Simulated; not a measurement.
Harmonic frequencies (cm⁻¹) at PBE0-D4/def2-TZVP from the program: 84, 93, 109, 119, 159, 196, 201, 349, 419, 507, 512, 619, 686, 798, 804, 863, 931, 933, 1261, 1444, 1445, 2229, 2244, 2258, 3066, 3164, 3168.

Task: Which molecule is it?
A. `[CH3][Ge]([F])([SiH3])[Cl]`
B. `[CH3][GeH]([F])[SiH3]`
C. `[OH][Ge]([OH])([SiH3])[Cl]`
D. `[SiH3][GeH2][SiH3]`

Result: A.

Wall times of runs on species here: PBE0-D4/def2-TZVP vibrational analysis (4 runs), 53 s to 3.6 min each. They ran on 2 to 4 threads of AMD EPYC 7R13 or Arm Neoverse V1 (where recorded), plus one NVIDIA H100 GPU for one of the runs. Some shared hosts and GPUs; development build.
